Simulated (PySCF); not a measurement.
Isomers of CH12OSi4, one GFN2-xTB conformer each. Single-point energies are computed at PBE0/pcSseg-1 (PySCF, gas phase, no added dispersion term), electronic only.

```json
{"SMILES": "O[SiH2][SiH2]C[SiH2][SiH3]", "GFN2-xTB relative energy (kcal/mol)": "44.7"}
{"SMILES": "C[SiH2][SiH2][SiH2]O[SiH3]", "GFN2-xTB relative energy (kcal/mol)": "0.6"}
{"SMILES": "[SiH3]O[C@@H]([SiH3])[SiH2][SiH3]", "GFN2-xTB relative energy (kcal/mol)": "33.4"}
{"SMILES": "CO[SiH2][SiH]([SiH3])[SiH3]", "GFN2-xTB relative energy (kcal/mol)": "47.9"}
{"SMILES": "C[Si@H](O)[SiH]([SiH3])[SiH3]", "GFN2-xTB relative energy (kcal/mol)": "50.4"}
{"SMILES": "C[SiH2][Si@H](O)[SiH2][SiH3]", "GFN2-xTB relative energy (kcal/mol)": "50.9"}
{"SMILES": "O[SiH2]C([SiH3])([SiH3])[SiH3]", "GFN2-xTB relative energy (kcal/mol)": "33.4"}
{"SMILES": "C[Si@@H]([SiH3])[SiH2]O[SiH3]", "GFN2-xTB relative energy (kcal/mol)": "0.0"}
{"SMILES": "[SiH3]OC([SiH3])([SiH3])[SiH3]", "GFN2-xTB relative energy (kcal/mol)": "28.7"}
```

Conformers: `[OH:1][SiH2:2][SiH2:3][CH2:4][SiH2:5][SiH3:6]` with H–O1–Si2–Si3 62°, O1–Si2–Si3–C4 -71°, Si2–Si3–C4–Si5 55°, Si3–C4–Si5–Si6 56°; `[CH3:1][SiH2:2][SiH2:3][SiH2:4][O:5][SiH3:6]` with C1–Si2–Si3–Si4 -151°, Si2–Si3–Si4–O5 -19°, Si3–Si4–O5–Si6 173°; `[SiH3:1][O:2][C@@H:3]([SiH3:4])[SiH2:5][SiH3:6]` with Si1–O2–C3–Si4 100°, O2–C3–Si5–Si6 -47°; `[CH3:1][O:2][SiH2:3][SiH:4]([SiH3:5])[SiH3:6]` with C1–O2–Si3–Si4 180°, O2–Si3–Si4–Si5 -63°; `[CH3:1][Si@H:2]([OH:3])[SiH:4]([SiH3:5])[SiH3:6]` with C1–Si2–O3–H 53°, C1–Si2–Si4–Si5 169°; `[CH3:1][SiH2:2][Si@H:3]([OH:4])[SiH2:5][SiH3:6]` with C1–Si2–Si3–O4 180°, Si2–Si3–O4–H -67°, Si2–Si3–Si5–Si6 -58°; `[OH:1][SiH2:2][C:3]([SiH3:4])([SiH3:5])[SiH3:6]` with H–O1–Si2–C3 180°; `[CH3:1][Si@@H:2]([SiH3:3])[SiH2:4][O:5][SiH3:6]` with C1–Si2–Si4–O5 -174°, Si2–Si4–O5–Si6 35°.

Problem. What does PBE0/pcSseg-1 give for the same structures?

Solution. 
| SMILES | PBE0/pcSseg-1 E (Eh) | PBE0/pcSseg-1 (kcal/mol) | GFN2-xTB (kcal/mol) | point group |
| --- | --- | --- | --- | --- |
| C[SiH2][SiH2][SiH2]O[SiH3] | -1277.89970 | 0.0 | 0.6 | C1 |
| C[Si@@H]([SiH3])[SiH2]O[SiH3] | -1277.89820 | 0.9 | 0.0 | C1 |
| C[Si@H](O)[SiH]([SiH3])[SiH3] | -1277.88042 | 12.1 | 50.4 | C1 |
| O[SiH2]C([SiH3])([SiH3])[SiH3] | -1277.87475 | 15.7 | 33.4 | Cs |
| C[SiH2][Si@H](O)[SiH2][SiH3] | -1277.86968 | 18.8 | 50.9 | C1 |
| O[SiH2][SiH2]C[SiH2][SiH3] | -1277.86512 | 21.7 | 44.7 | C1 |
| CO[SiH2][SiH]([SiH3])[SiH3] | -1277.84526 | 34.2 | 47.9 | near Cs |
| [SiH3]O[C@@H]([SiH3])[SiH2][SiH3] | -1277.82052 | 49.7 | 33.4 | C1 |
| [SiH3]OC([SiH3])([SiH3])[SiH3] | -1277.81179 | 55.2 | 28.7 | Cs |

GFN2-xTB puts C[Si@@H]([SiH3])[SiH2]O[SiH3] lowest instead; measured from each level's own lowest isomer, the values differ by up to 38.3 kcal/mol (C[Si@H](O)[SiH]([SiH3])[SiH3]: 50.4 against 12.1). As drawn, the lowest has an Si–Si bond, which the highest lacks. Neighbours under 2.5 kcal/mol apart (C[SiH2][SiH2][SiH2]O[SiH3] and C[Si@@H]([SiH3])[SiH2]O[SiH3]) can change places with a better method, another conformer or zero-point energy.

Problem. Which frontier levels, dipoles and rotational constants go with these structures?

Solution. 
```json
{"SMILES": "C[SiH2][SiH2][SiH2]O[SiH3]", "HOMO (eV, PBE0/pcSseg-1)": "-7.90", "LUMO (eV)": "-0.69", "dipole (D)": "0.41", "A, B, C (MHz)": "2141, 696.1, 546.4"}
{"SMILES": "C[Si@@H]([SiH3])[SiH2]O[SiH3]", "HOMO (eV, PBE0/pcSseg-1)": "-7.75", "LUMO (eV)": "-0.87", "dipole (D)": "0.85", "A, B, C (MHz)": "1859, 858.7, 625.2"}
{"SMILES": "C[Si@H](O)[SiH]([SiH3])[SiH3]", "HOMO (eV, PBE0/pcSseg-1)": "-7.93", "LUMO (eV)": "-0.46", "dipole (D)": "2.05", "A, B, C (MHz)": "1498, 999.4, 702.4"}
{"SMILES": "O[SiH2]C([SiH3])([SiH3])[SiH3]", "HOMO (eV, PBE0/pcSseg-1)": "-8.62", "LUMO (eV)": "-0.22", "dipole (D)": "1.55", "A, B, C (MHz)": "1505, 1133, 1122"}
{"SMILES": "C[SiH2][Si@H](O)[SiH2][SiH3]", "HOMO (eV, PBE0/pcSseg-1)": "-7.49", "LUMO (eV)": "-0.94", "dipole (D)": "1.06", "A, B, C (MHz)": "1552, 940.0, 625.4"}
{"SMILES": "O[SiH2][SiH2]C[SiH2][SiH3]", "HOMO (eV, PBE0/pcSseg-1)": "-7.89", "LUMO (eV)": "-0.68", "dipole (D)": "1.88", "A, B, C (MHz)": "1828, 824.6, 702.8"}
{"SMILES": "CO[SiH2][SiH]([SiH3])[SiH3]", "HOMO (eV, PBE0/pcSseg-1)": "-8.10", "LUMO (eV)": "-0.77", "dipole (D)": "1.42", "A, B, C (MHz)": "1474, 905.6, 703.5"}
{"SMILES": "[SiH3]O[C@@H]([SiH3])[SiH2][SiH3]", "HOMO (eV, PBE0/pcSseg-1)": "-7.50", "LUMO (eV)": "-0.28", "dipole (D)": "1.12", "A, B, C (MHz)": "1568, 946.6, 732.8"}
{"SMILES": "[SiH3]OC([SiH3])([SiH3])[SiH3]", "HOMO (eV, PBE0/pcSseg-1)": "-7.65", "LUMO (eV)": "-0.33", "dipole (D)": "0.69", "A, B, C (MHz)": "1505, 1062, 1046"}
```

Problem. As an exercise, what shares would exp(−E/RT) give at 2000 K from these electronic energies alone (no entropy, no degeneracies)?

Solution. RT = 3.974 kcal/mol: C[SiH2][SiH2][SiH2]O[SiH3] 53.5 %, C[Si@@H]([SiH3])[SiH2]O[SiH3] 42.2 %, C[Si@H](O)[SiH]([SiH3])[SiH3] 2.5 %, O[SiH2]C([SiH3])([SiH3])[SiH3] 1.0 %, C[SiH2][Si@H](O)[SiH2][SiH3] 0.5 %, O[SiH2][SiH2]C[SiH2][SiH3] 0.2 %, CO[SiH2][SiH]([SiH3])[SiH3] under 0.1 %, [SiH3]O[C@@H]([SiH3])[SiH2][SiH3] under 0.1 %, [SiH3]OC([SiH3])([SiH3])[SiH3] under 0.1 %.

Time and hardware: 9 timed runs behind this (PBE0/pcSseg-1 NMR shielding; inputs of 18 atoms) took 27 s to 1.9 min of wall time each (median 32 s), on one thread of various Arm Neoverse and Intel Xeon processors. The hosts were shared with other jobs.
